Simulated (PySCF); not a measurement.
# Correlation energy of Rn⁺ (radon, charge +1)

[Xe] 4f14 5d10 6s1 6p6, 2S determinant (an excited configuration). All numbers are calculated (PySCF 2.14, the spin-free X2C one-electron Hamiltonian (Gaussian nucleus), in aug-cc-pVTZ-DK3). Frozen: [Xe] 4f14 5d10; 7 electrons correlated.

```tsv
level	correlation energy (mhartree)
CCSD	-278.50
(T)	-71.28
CCSD(T)	-349.78
```

Diagnostics: T1 = 0.028, D1 = 0.0605, largest double amplitude 0.424.

A double-excitation amplitude exceeds 0.15, a sign of near-degeneracy.

Cost of the coupled-cluster step: about 5 core-seconds, for 7 correlated electrons.

Iterations:

```
CC2 = 0
CCSD nocc = (np.int64(4), np.int64(3)), nmo = (45, 45)
frozen orbitals [[0, 1, 2, 3, 4, 5, 6, 7, 8, 9, 10, 11, 12, 13, 14, 15, 16, 17, 18, 19, 20, 21, 22, 23, 24, 25, 26, 27, 28, 29, 30, 31, 32, 33, 34, 35, 36, 37, 38], [0, 1, 2, 3, 4, 5, 6, 7, 8, 9, 10, 11, 12, 13, 14, 15, 16, 17, 18, 19, 20, 21, 22, 23, 24, 25, 26, 27, 28, 29, 30, 31, 32, 33, 34, 35, 36, 37, 38]]
max_cycle = 100
direct = 0
conv_tol = 1e-08
conv_tol_normt = 1e-06
diis_space = 8
diis_start_cycle = 0
Init t2, MP2 energy = -0.169407202808792
Init E_corr(UCCSD) = -0.169407202809002
cycle = 1  E_corr(UCCSD) = -0.204432959064214  dE = -0.0350257563  norm(t1,t2) = 0.220895
cycle = 2  E_corr(UCCSD) = -0.227004353084672  dE = -0.022571394  norm(t1,t2) = 0.191248
cycle = 3  E_corr(UCCSD) = -0.292250633199954  dE = -0.0652462801  norm(t1,t2) = 0.158244
cycle = 4  E_corr(UCCSD) = -0.249548511868289  dE = 0.0427021213  norm(t1,t2) = 0.0762812
cycle = 5  E_corr(UCCSD) = -0.253290775915333  dE = -0.00374226405  norm(t1,t2) = 0.107555
cycle = 6  E_corr(UCCSD) = -0.261259109644956  dE = -0.00796833373  norm(t1,t2) = 0.0963717
cycle = 7  E_corr(UCCSD) = -0.298893668958601  dE = -0.0376345593  norm(t1,t2) = 0.0694917
cycle = 8  E_corr(UCCSD) = -0.28055852032336  dE = 0.0183351486  norm(t1,t2) = 0.10817
cycle = 9  E_corr(UCCSD) = -0.276610683457109  dE = 0.00394783687  norm(t1,t2) = 0.0105744
cycle = 10  E_corr(UCCSD) = -0.278064164292092  dE = -0.00145348083  norm(t1,t2) = 0.0102208
cycle = 11  E_corr(UCCSD) = -0.278346545532375  dE = -0.00028238124  norm(t1,t2) = 0.00247548
cycle = 12  E_corr(UCCSD) = -0.27847168677107  dE = -0.000125141239  norm(t1,t2) = 0.000762483
cycle = 13  E_corr(UCCSD) = -0.278490787649906  dE = -1.91008788e-05  norm(t1,t2) = 0.000130887
cycle = 14  E_corr(UCCSD) = -0.278495330417166  dE = -4.54276726e-06  norm(t1,t2) = 2.73467e-05
cycle = 15  E_corr(UCCSD) = -0.278495299781475  dE = 3.0635691e-08  norm(t1,t2) = 3.74417e-07
cycle = 16  E_corr(UCCSD) = -0.278495356954917  dE = -5.71734415e-08  norm(t1,t2) = 2.89914e-07
cycle = 17  E_corr(UCCSD) = -0.278495358575864  dE = -1.62094715e-09  norm(t1,t2) = 2.25551e-08
UCCSD converged
E(UCCSD) = -23552.40735388051  E_corr = -0.2784953585758639
UCCSD(T) correction = -0.071279014779083
```
